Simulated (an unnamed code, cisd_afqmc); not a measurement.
System: SF, charge 0, doublet. SF (SMILES [S]F, doublet).
B3LYP-D3(BJ)/def2-TZVP minimum from the unnamed code:
```xyz
2

S      0.0000     0.0000    -0.5793
F      0.0000     0.0000     1.0299
```
Charge 0, spin multiplicity 2.

Atomisation energy term by term, kcal/mol (programs: unnamed code, cisd_afqmc). Open shells are spin-unrestricted; no spin-orbit coupling. Cores are frozen in correlated methods. Rows without X2C or -DK are non-relativistic. AFQMC/CISD: phaseless, guided by CISD from CCSD amplitudes; bars are statistical, one sigma. Outlying blocks are dropped, and bars are widened where a walk drifts. Over all cases where full CI ran beside it in this data, AFQMC minus full CI had a median of +0.1 mEh and passed +0.4 mEh in a tenth of the cases. CBS(X,Y): correlation extrapolated as X^-3, Hartree-Fock from the larger set (Q,5: extrapolated as (X+1)exp(-9√X)). A bracket is a step between two methods taken in the basis named. '+ core + X2C': CCSD(T) terms for core correlation (cc-pwCVTZ, 1s frozen past Ne) and scalar relativity (cc-pVTZ-DK).

```
term                                                basis  kcal/mol
-----------------------  --------------------------------  --------
Hartree-Fock                 CBS(cc-pV(Q+d)Z,cc-pV(5+d)Z)     35.53
CCSD correlation             CBS(cc-pV(Q+d)Z,cc-pV(5+d)Z)     44.37
(T)                          CBS(cc-pV(Q+d)Z,cc-pV(5+d)Z)      4.81
CCSDT(Q) - CCSD(T)                            cc-pV(Q+d)Z      0.24
CCSDTQ - CCSDT(Q)                             cc-pV(D+d)Z     -0.06
core correlation                                cc-pwCVTZ      0.28
scalar relativity                         X2C, cc-pVTZ-DK     -0.22
minus zero-point energy  B3LYP-D3(BJ)/def2-TZVP, harmonic     -1.18
sum: D0                                                        83.8
```

The step beyond CCSD(T) by other levels: CCSDTQ in cc-pV(D+d)Z 0.47; AFQMC/CISD in cc-pV(D+d)Z 0.13 ± 0.20; CCSDT(Q) in cc-pV(D+d)Z 0.54; CCSDT(Q) in cc-pV(T+d)Z 0.27 kcal/mol.
